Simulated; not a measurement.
Reactions of CH5GaO2S, SMILES `C[O][Ga]([OH])[SH]`.

Program: an electronic-structure code. Geometries: PBE0-D4/def2-TZVP. ΔE: electronic, gas phase. CBS: MP2 limit from def2 TZ/QZ plus the TZ coupled-cluster correction, frozen cores. This one scheme is used for every species. Functionals use def2-TZVPP. B3LYP here is the variant with VWN-RPA as its local correlation; programs differ in this. No spin–orbit coupling; open shells (•) take unrestricted orbitals. For Br, Ga outer-core shells are correlated without core-valence functions, which leaves a few kJ/mol of doubt a bond. Scalar relativity is left out up to krypton. One conformer a species, not always the lowest.

```json
{"reaction": "`C[O][Ga]([OH])[SH]` → `C[O][Ga][OH]`• + `[SH]`•", "ωB97M-V (kJ/mol)": "365", "B3LYP-D4 (kJ/mol)": "344", "ωB97X-V (kJ/mol)": "370", "PBE-D4 (kJ/mol)": "355", "CCSD(T)/CBS(def2) (kJ/mol)": "379"}
{"reaction": "`C[O][Ga]([OH])[SH]` + `[SiH3][CH2][GaH][Cl]` → `C[O][Ga]([OH])[CH2][SiH3]` + `[SH][GaH][Cl]`", "ωB97M-V (kJ/mol)": "-7", "B3LYP-D4 (kJ/mol)": "-8", "ωB97X-V (kJ/mol)": "-6", "PBE-D4 (kJ/mol)": "-8", "CCSD(T)/CBS(def2) (kJ/mol)": "-7"}
{"reaction": "`C[O][Ga]([OH])[SH]` + H₂ → `C[O][GaH][SH]` + H₂O", "ωB97M-V (kJ/mol)": "30", "B3LYP-D4 (kJ/mol)": "32", "ωB97X-V (kJ/mol)": "33", "PBE-D4 (kJ/mol)": "29", "CCSD(T)/CBS(def2) (kJ/mol)": "33"}
{"reaction": "`C[O][Ga]([OH])[SH]` + `COB(O)F` → `COB(F)OC` + `[OH][Ga]([OH])[SH]`", "ωB97M-V (kJ/mol)": "-6", "B3LYP-D4 (kJ/mol)": "-5", "ωB97X-V (kJ/mol)": "-6", "PBE-D4 (kJ/mol)": "-4", "CCSD(T)/CBS(def2) (kJ/mol)": "-6"}
{"reaction": "`C[O][Ga]([OH])[SH]` + silanol → `[OH][Ga]([SH])[O][SiH3]` + CH₃OH", "ωB97M-V (kJ/mol)": "-18", "B3LYP-D4 (kJ/mol)": "-18", "ωB97X-V (kJ/mol)": "-18", "PBE-D4 (kJ/mol)": "-14", "CCSD(T)/CBS(def2) (kJ/mol)": "-19"}
{"reaction": "`C[O][Ga]([OH])[SH]` + HBr → `C[O][Ga]([OH])[Br]` + H₂S", "ωB97M-V (kJ/mol)": "-38", "B3LYP-D4 (kJ/mol)": "-37", "ωB97X-V (kJ/mol)": "-38", "PBE-D4 (kJ/mol)": "-33", "CCSD(T)/CBS(def2) (kJ/mol)": "-36"}
{"reaction": "`C[O][Ga]([OH])[SH]` + HCl → `C[O][Ga]([OH])[Cl]` + H₂S", "ωB97M-V (kJ/mol)": "-27", "B3LYP-D4 (kJ/mol)": "-25", "ωB97X-V (kJ/mol)": "-28", "PBE-D4 (kJ/mol)": "-20", "CCSD(T)/CBS(def2) (kJ/mol)": "-23"}
{"reaction": "`C[O][Ga]([OH])[SH]` → `[CH2]` (triplet) + `[OH][Ga]([OH])[SH]`", "ωB97M-V (kJ/mol)": "379", "B3LYP-D4 (kJ/mol)": "375", "ωB97X-V (kJ/mol)": "390", "PBE-D4 (kJ/mol)": "384", "CCSD(T)/CBS(def2) (kJ/mol)": "374"}
{"reaction": "`C[O][Ga]([OH])[SH]` + H₂S → `C[O][Ga]([SH])[SH]` + H₂O", "ωB97M-V (kJ/mol)": "-34", "B3LYP-D4 (kJ/mol)": "-34", "ωB97X-V (kJ/mol)": "-30", "PBE-D4 (kJ/mol)": "-39", "CCSD(T)/CBS(def2) (kJ/mol)": "-37"}
{"reaction": "`C[O][Ga]([OH])[SH]` + H₂ → `C[O][GaH][OH]` + H₂S", "ωB97M-V (kJ/mol)": "61", "B3LYP-D4 (kJ/mol)": "64", "ωB97X-V (kJ/mol)": "61", "PBE-D4 (kJ/mol)": "67", "CCSD(T)/CBS(def2) (kJ/mol)": "67"}
```

Largest T1 diagnostic: 0.017, for `C[O][Ga][OH]`•.

Wall times of runs on species here (2 to 15 atoms): PBE-D4/def2-TZVPP single point (23 runs), 0.1 to 7 s each on 2 to 4 threads, plus one NVIDIA H100 GPU for one of the runs; B3LYP-D4/def2-TZVPP single point (23 runs), 0.1 to 17 s each on 2 to 4 threads, plus one NVIDIA H100 GPU for one of the runs; wB97X-V/def2-TZVPP single point (23 runs), 0.15 to 21 s each on 2 to 4 threads, plus one NVIDIA H100 GPU for one of the runs; PBE0-D4/def2-TZVP vibrational analysis (18 runs), 0.15 s to 9.2 min each on 2 to 4 threads, plus one NVIDIA H100 GPU for 3 of the runs. They ran on various AMD EPYC, Arm Neoverse and Intel Xeon processors (where recorded). Some hosts and some GPUs were shared, and the program was a development build.
